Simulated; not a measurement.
Lu XLVIII, 24 electrons, occupied as [Ar] 3d6 (the NIST ground configuration).

Method: Dirac Kohn-Sham, OLYP, spin-unpolarised, spherical densities, finite nucleus; open shells fill j = l - 1/2 first; Fermi nuclear charge, rms radius 5.37 fm; computed with a radial shooting solver on a logarithmic mesh with Libxc functionals.

Energy parts (eV):
total: -348033.90
kinetic: 392572.56
electron-nucleus: -792016.26
Hartree: 57004.27
exchange-correlation: -5594.47

Orbitals (lengths in bohr, moments of r in powers of bohr):
[
 {"orbital": "1s1/2", "occ.": "2", "eigenvalue (eV)": "-65870.40", "<r^4>": "7.074e-07"},
 {"orbital": "2s1/2", "occ.": "2", "eigenvalue (eV)": "-13416.82", "<r^4>": "0.0001051"},
 {"orbital": "2p1/2", "occ.": "2", "eigenvalue (eV)": "-12948.41", "<r^4>": "0.00006360"},
 {"orbital": "2p3/2", "occ.": "4", "eigenvalue (eV)": "-11821.18", "<r^4>": "0.00008909"},
 {"orbital": "3s1/2", "occ.": "2", "eigenvalue (eV)": "-4855.512", "<r^4>": "0.003335"},
 {"orbital": "3p1/2", "occ.": "2", "eigenvalue (eV)": "-4661.092", "<r^4>": "0.002884"},
 {"orbital": "3p3/2", "occ.": "4", "eigenvalue (eV)": "-4395.115", "<r^4>": "0.003617"},
 {"orbital": "3d3/2", "occ.": "4", "eigenvalue (eV)": "-4088.491", "<r^4>": "0.002297"},
 {"orbital": "3d5/2", "occ.": "2", "eigenvalue (eV)": "-4027.985", "<r^4>": "0.002461"},
 {"orbital": "4s1/2", "occ.": "0", "eigenvalue (eV)": "-2461.673", "<r^4>": "0.04456"},
 {"orbital": "4p1/2", "occ.": "0", "eigenvalue (eV)": "-2377.639", "<r^4>": "0.04330"},
 {"orbital": "4p3/2", "occ.": "0", "eigenvalue (eV)": "-2285.497", "<r^4>": "0.05114"}
]

The highest occupied level is 3d5/2 at -4028.0 eV. The density falls to 0.001 e/bohr^3 at r = 0.65 bohr. The electron density at the nucleus is 1.107e+06 e/bohr^3. Summed over all electrons, <r^2> = 0.6540 bohr^2, which gives a Langevin (diamagnetic) susceptibility term of -0.518 x 10^-6 cm^3/mol. For comparison, the ionisation energy in NIST's Atomic Spectra Database is 4086 eV (theoretical). In exact Kohn-Sham theory the highest level is minus the ionisation energy, but local and semilocal functionals leave it too shallow, through self-interaction and a potential that decays too fast; potentials with the right tail come closer.

Beside tabulated values, note that spin-unpolarised runs miss the spin-polarisation part of the exchange energy of open shells.

Timing: the run behind this took 0.07 s of wall time on one thread (processor not recorded).
